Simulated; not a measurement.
The numbers below are computed, except where a source is named.
Task: The table gives one normalised radial function P(r) = r R(r) of Lv in [Rn] 5f14 6d10 7s2 7p4 (r in bohr). Level of theory: scalar-relativistic Kohn-Sham, r2SCAN, spin-polarised, spherical densities, finite nucleus; open shells are filled with parallel spins first (spin-orbit coupling, left out, can overturn this in heavy ions); meta-GGA in the generalised Kohn-Sham scheme; Fermi nuclear charge, rms radius 6.12 fm (estimated from 0.836 A^(1/3) + 0.57 fm) (a radial shooting solver on a logarithmic mesh with Libxc functionals).

r          P
0.0007001   0.0045
0.0008216   0.0058
0.0009642   0.0073
0.001131    0.0093
0.001328    0.0118
0.001558    0.0149
0.001829    0.0188
0.002146    0.0237
0.002518    0.0299
0.002955    0.0375
0.003468    0.0469
0.00407     0.0583
0.004776    0.0722
0.005604    0.0888
0.006577    0.1083
0.007718    0.1306
0.009057    0.1556
0.01063     0.1822
0.01247     0.2092
0.01464     0.2339
0.01718     0.2529
0.02016     0.2614
0.02365     0.2537
0.02776     0.2238
0.03257     0.1668
0.03823     0.0808
0.04486    -0.0302
0.05264    -0.1536
0.06178    -0.2670
0.0725     -0.3397
0.08508    -0.3392
0.09984    -0.2435
0.1172     -0.0565
0.1375      0.1805
0.1613      0.3897
0.1893      0.4776
0.2222      0.3769
0.2607      0.0907
0.306      -0.2862
0.3591     -0.5923
0.4214     -0.6685
0.4945     -0.4421
0.5803      0.0257
0.681       0.5670
0.7991      0.9943
0.9378      1.1860
1.101       1.1294
1.291       0.9019
1.516       0.6150
1.779       0.3596
2.087       0.1796
2.449       0.0757
2.874       0.0264
3.373       0.0074
3.958       0.0016
4.645       0.0003
5.451       0.0000
6.397       0.0000
7.507       0.0000
8.809       0.0000
10.34       0.0000

Which n and l does it have? It may be an empty orbital.

Result: n = 6, l = 1: the number of nodes gives n - l - 1 = 4, the rise at small r (about r^(l+1), flatter next to the nucleus through relativity) gives l, and the extent must fit the shell. The curve is that of 6p down; the table hardly tells the two spins apart. 6p down: eigenvalue -96.355 eV, 4 radial nodes at r = 0.0431, 0.122, 0.271, 0.576 bohr, <r> = 1.05 bohr, 90 % of the charge inside 1.49 bohr.

Run time: the run behind this took 0.36 s on one thread (processor not recorded).
